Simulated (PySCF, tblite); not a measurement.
Isomers of C3H7F3N2Si, one GFN2-xTB conformer each. Single-point energies are computed at PBE0/pcSseg-1 (PySCF, gas phase, no added dispersion term), electronic only.

Task: Rank them by PBE0/pcSseg-1 energy, lowest first (kJ/mol).
A. `[NH2:1][SiH:2]([NH2:3])[CH2:4][C:5]([F:6])=[C:7]([F:8])[F:9]` with H–N1–Si2–N3 47° and -175°, N1–Si2–N3–H -167° and 53°, N1–Si2–C4–C5 55°, Si2–C4–C5–F6 -79°
B. `[F:1][C:2]([F:3])([F:4])[C@@H:5]1[CH2:6][NH:7][SiH2:8][NH:9]1` with C2–C5–C6–N7 -154°, C5–C6–N7–Si8 30°, C6–N7–Si8–N9 -14°, N7–Si8–N9–C5 -7°

Result: B (0.0), A (64.4).

As drawn, the higher has an Si–C bond and a C=C bond outside aromatic rings, which the lower lacks. GFN2-xTB itself gives, in the same order: 0.0, 155.2. Both levels put the same isomer lowest.

Task: Which frontier levels, dipoles and rotational constants go with these structures?

Result: 
```json
{"SMILES": "FC(F)(F)[C@@H]1CN[SiH2]N1", "HOMO (eV, PBE0/pcSseg-1)": "-6.93", "LUMO (eV)": "0.36", "dipole (D)": "2.24", "A, B, C (MHz)": "2876, 908.3, 805.2"}
{"SMILES": "N[SiH](N)CC(F)=C(F)F", "HOMO (eV, PBE0/pcSseg-1)": "-6.60", "LUMO (eV)": "0.80", "dipole (D)": "2.01", "A, B, C (MHz)": "2059, 878.3, 747.7"}
```

Task: What happens when harmonic zero-point energies from GFN2-xTB frequencies are added?

Result: 
```
                   SMILES  ZPE (kJ/mol)  electronic (kJ/mol)  with ZPE (kJ/mol)
FC(F)(F)[C@@H]1CN[SiH2]N1         280.7                  0.0                0.0
     N[SiH](N)CC(F)=C(F)F         276.0                 64.4               59.7
```

The zero-point energies span 4.7 kJ/mol. The order is unchanged.

Wall time of the runs with 16 atoms in the input: PBE0/pcSseg-1 NMR shielding in PySCF (2 runs), 61 s to 2.4 min each. They ran on one thread of Arm Neoverse N1 or Intel Xeon at 2.5 GHz. The times give a sense of scale. The hosts were shared with other jobs, which can slow a run.
